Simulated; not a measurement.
Species: Am87+. Configuration: [He] 2s2 2p4. Calculated with a radial shooting solver on a logarithmic mesh with Libxc functionals: non-relativistic Kohn-Sham, LB94 model potential, spin-polarised, spherical densities, point nucleus; open shells are filled with parallel spins first (spin-orbit coupling, left out, can overturn this in heavy ions); relativity is left out, which matters for an element this heavy.

Unscreened Slater integrals over Kohn-Sham orbitals (eV). They are taken over the spin-up orbitals. Empty in this configuration: 3s.

\begin{tabular}{lr}
integral & value \\ \hline
F0(2p,2p) & 452.46 \\
F2(2p,2p) & 218.06 \\
F0(2p,2s) & 405.89 \\
G1(2p,2s) & 223.09 \\
F0(2p,1s) & 607.50 \\
G1(2p,1s) & 122.97 \\
F0(2p,3s) & 214.61 \\
G1(2p,3s) & 23.233 \\
F0(2s,2s) & 377.56 \\
F0(2s,1s) & 527.29 \\
G0(2s,1s) & 53.723 \\
F0(2s,3s) & 208.42 \\
G0(2s,3s) & 18.361 \\
F0(1s,1s) & 1606.8 \\
F0(1s,3s) & 245.90 \\
G0(1s,3s) & 13.785 \\
F0(3s,3s) & 164.19 \\
\end{tabular}

Derived for the open shells (J is the average intra-shell exchange parameter used in DFT+U). 2p: J = F2/5 = 43.61 eV.

The calculation behind this took 0.07 s of wall time on one thread (processor not recorded).
